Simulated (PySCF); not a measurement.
CNO (SMILES N#C[O]), doublet, at the geometry optimised at the base level. Base run: B3LYP/3-21G, frequencies (PySCF).

Input for PySCF:
```python
from pyscf import gto, scf, dft
from pyscf.hessian import thermo

mol = gto.Mole()
mol.atom = '''
    O     0.000000    0.000000    1.159150
    C    -0.000000   -0.000000   -0.052546
    N    -0.000000   -0.000000   -1.279704
'''
mol.basis = '3-21g'
mol.charge = 0
mol.spin = 1
mol.verbose = 3
mol.build()

mf = dft.UKS(mol)
mf.xc = 'b3lyp'
mf.kernel()
hess = mf.Hessian().kernel()
freq = thermo.harmonic_analysis(mf.mol, hess)
print('frequencies / cm-1', freq['freq_wavenumber'].round(1))
th = thermo.thermo(mf, freq['freq_au'], 298.15, 101325)
thermo.dump_thermo(mf.mol, th)
```

The base run was repeated with changes; each row names its change, and settings that it needs were set with it.

```tsv
change	lowest frequency (cm⁻¹, imaginary negative)	highest frequency (cm⁻¹)	ZPE (kcal/mol)	G - E (kcal/mol)	S (cal/mol/K)	symmetry number
base	501	1835	5.86	-7.99	54.3	1
temperature (K) = 400	501	1835	5.86	-13.68	57.3	1
geometry = optimised, then displaced by 0.05 Å	406	2165	5.34	-8.99	56.7	1
geometry = the start, not optimised at this level	304	2223	6.14	-7.82	55.4	1
basis, same geometry = cc-pVDZ	530	1855	6.04	-7.78	54.1	1
grids.level = 5	501	1832	5.85	-7.99	54.3	1
temperature (K) = 600	501	1835	5.86	-25.61	61.9	1
pressure (Pa) = 1000	501	1835	5.86	-10.72	63.5	1
grids.level = 1	505	1835	5.87	-7.97	54.3	1
```

Harmonic values, unscaled, for an ideal gas; the base geometry was optimised at the base level, and rows that don't name a geometry use it. The base and start geometries are linear N–C–O, with four vibrations. The displaced one (every atom moved, by roughly 0.05 Å per coordinate) is bent and is treated as a nonlinear rotor with three vibrations, so its lower ZPE and higher S come largely from one bend being counted as a rotation. Neither the displaced nor the start geometry is a stationary point at this level.

Open shells are given as the SCF converged; they aren't shown to be the lowest states, and a large step between rows can be another state.
